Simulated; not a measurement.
**A relaxation, step by step**

CH$_{5}$Cl$_{2}$Si (charge -1), singlet, PBE0-D4/def2-TZVPD. Settings:

```yaml
hamiltonian: {xc: pbe0, dispersion: d4}
relax: {f_tol: 0.005, max_steps: 200}
```

Start, a step off a saddle point along its unstable mode:

```csv
atom,x (Å),y (Å),z (Å)
Cl1,-1.1046,-2.0292,0.3903
C2,-0.3532,-0.3430,0.7486
Si3,0.2794,0.1124,-0.9710
Cl4,0.6867,2.0835,1.5922
H5,-1.1630,0.2992,1.1826
H6,0.4291,-0.4957,1.5488
H7,0.9535,1.3753,-1.3039
H8,1.2020,-1.0077,-1.3399
H9,-0.9300,0.0053,-1.8477
```

| step | energy less the last (meV) | largest force component (eV/Å) |
| --- | --- | --- |
| 1 | 362.5 | 1.109 |
| 2 | 222.3 | 0.546 |
| 3 | 198.3 | 0.430 |
| 4 | 188.4 | 0.211 |
| 5 | 184.0 | 0.048 |
| 6 | 182.5 | 0.018 |
| 7 | 180.9 | 0.053 |
| 8 | 176.8 | 0.154 |
| 9 | 172.1 | 0.297 |
| 10 | 160.0 | 0.329 |
| 11 | 126.9 | 0.235 |
| 12 | 89.6 | 0.167 |
| 13 | 56.7 | 0.290 |
| 14 (rejected trial) | 61.5 | 0.363 |
| 15 | 38.7 | 0.080 |
| 16 | 27.5 | 0.081 |
| 17 | 16.0 | 0.202 |
| 18 | 11.4 | 0.280 |
| 19 | 5.1 | 0.176 |
| 20 | 1.2 | 0.123 |
| 21 | 0.1 | 0.020 |
| 22 | 0.0 | 0.004 |
| 23 | 0.0 | 0.002 |

Step 10, positions (Å) and forces (eV/Å):

```tsv
atom	x	y	z	Fx	Fy	Fz
Cl1	-1.118	-2.098	0.606	0.050	0.160	0.014
C2	-0.522	-0.379	0.675	-0.122	0.039	0.245
Si3	0.221	0.100	-0.983	0.190	0.015	-0.219
Cl4	1.407	1.909	1.714	0.022	-0.019	-0.033
H5	-1.381	0.246	0.940	0.130	-0.119	-0.046
H6	0.219	-0.277	1.475	-0.136	-0.077	-0.172
H7	0.507	1.558	-1.167	-0.100	-0.329	0.002
H8	1.454	-0.736	-1.222	-0.252	0.238	0.032
H9	-0.788	-0.323	-2.036	0.220	0.094	0.176
```

Step 11, positions (Å) and forces (eV/Å):

```json
{"atom": "Cl1", "x": "-1.147", "y": "-2.095", "z": "0.592", "Fx": "0.022", "Fy": "0.133", "Fz": "0.021"}
{"atom": "C2", "x": "-0.558", "y": "-0.376", "z": "0.687", "Fx": "-0.076", "Fy": "-0.070", "Fz": "0.119"}
{"atom": "Si3", "x": "0.229", "y": "0.123", "z": "-0.948", "Fx": "0.200", "Fy": "0.125", "Fz": "-0.167"}
{"atom": "Cl4", "x": "1.523", "y": "1.809", "z": "1.587", "Fx": "0.025", "Fy": "-0.028", "Fz": "-0.043"}
{"atom": "H5", "x": "-1.422", "y": "0.240", "z": "0.941", "Fx": "0.056", "Fy": "-0.049", "Fz": "-0.029"}
{"atom": "H6", "x": "0.171", "y": "-0.291", "z": "1.495", "Fx": "-0.072", "Fy": "-0.058", "Fz": "-0.089"}
{"atom": "H7", "x": "0.407", "y": "1.587", "z": "-1.176", "Fx": "-0.076", "Fy": "-0.235", "Fz": "0.013"}
{"atom": "H8", "x": "1.513", "y": "-0.627", "z": "-1.155", "Fx": "-0.198", "Fy": "0.152", "Fz": "0.053"}
{"atom": "H9", "x": "-0.715", "y": "-0.369", "z": "-2.024", "Fx": "0.119", "Fy": "0.030", "Fz": "0.120"}
```

Step 18, positions (Å) and forces (eV/Å):

```csv
atom,x,y,z,Fx,Fy,Fz
Cl1,-1.644,-1.866,0.456,0.142,0.214,0.053
C2,-0.547,-0.422,0.736,-0.197,0.046,0.266
Si3,0.336,0.218,-0.824,0.049,-0.079,-0.064
Cl4,1.468,1.652,1.155,-0.003,0.046,0.013
H5,-1.182,0.371,1.156,0.191,-0.280,-0.109
H6,0.169,-0.717,1.510,-0.170,0.040,-0.231
H7,0.001,1.594,-1.286,0.012,-0.073,0.031
H8,1.749,-0.209,-1.004,-0.032,0.032,-0.001
H9,-0.351,-0.622,-1.900,0.009,0.054,0.041
```

Last step (23):

Cl1  (-1.745, -1.765, 0.446)
C2  (-0.540, -0.434, 0.735)
Si3  (0.338, 0.202, -0.829)
Cl4  (1.412, 1.714, 1.165)
H5  (-1.080, 0.375, 1.221)
H6  (0.186, -0.820, 1.446)
H7  (-0.041, 1.557, -1.304)
H8  (1.771, -0.156, -0.982)
H9  (-0.300, -0.674, -1.898)
(Å)

The run took 22 s on 8 CPU threads of an AMD EPYC 9R45 (shared host), with 0.7 GiB of host memory at its peak.
